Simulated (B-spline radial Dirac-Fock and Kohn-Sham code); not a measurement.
These are calculated numbers from an atomic code on a B-spline grid; the model is multi-electron Dirac-Fock with separately optimised hole states, Breit and Lamb-shift corrections added in first order. Correlation and solid-state effects are left out.

Q: Identify the element and charge state from the binding energies below (tabulated ground configuration; the least bound level is included).

```
level  binding energy (eV)
2p1/2                561.5
2p3/2                557.8
   3s                210.7
```

A: Ca⁹⁺: Z = 20 with 11 electrons, [Ne] 3s1.

Q: An atom or ion in its tabulated ground configuration has these computed binding energies (the last is its least bound level). Which is it?

```
level  binding energy (eV)
    K             126135.4
   L1              29549.8
   L3              24714.8
   M1              11835.4
 M2,3              10839.2
```

A: Np⁷⁸⁺: Z = 93 with 15 electrons, [Ne] 3s2 3p3. The hydrogen-like estimate √(E/Ry) = 96.3 for the K level lies 3.3 above Z (screening lowers it, relativity raises it); the outermost level, at 10839.2 eV, points to the charge.

Q: An atom or ion in its tabulated ground configuration has these computed binding energies (the last is its least bound level). Which is it?

```tsv
level	binding energy (eV)
K	75917.6
L1	15009.4
L2	14425.1
M1	5005.1
M2	4750.1
N1	2331.4
N2,3	2147.6
```

A: Os⁴²⁺: Z = 76 with 34 electrons, [Ar] 3d10 4s2 4p4. The hydrogen-like estimate √(E/Ry) = 74.7 for the K level lies 1.3 below Z (screening lowers it, relativity raises it); the outermost level, at 2147.6 eV, points to the charge.
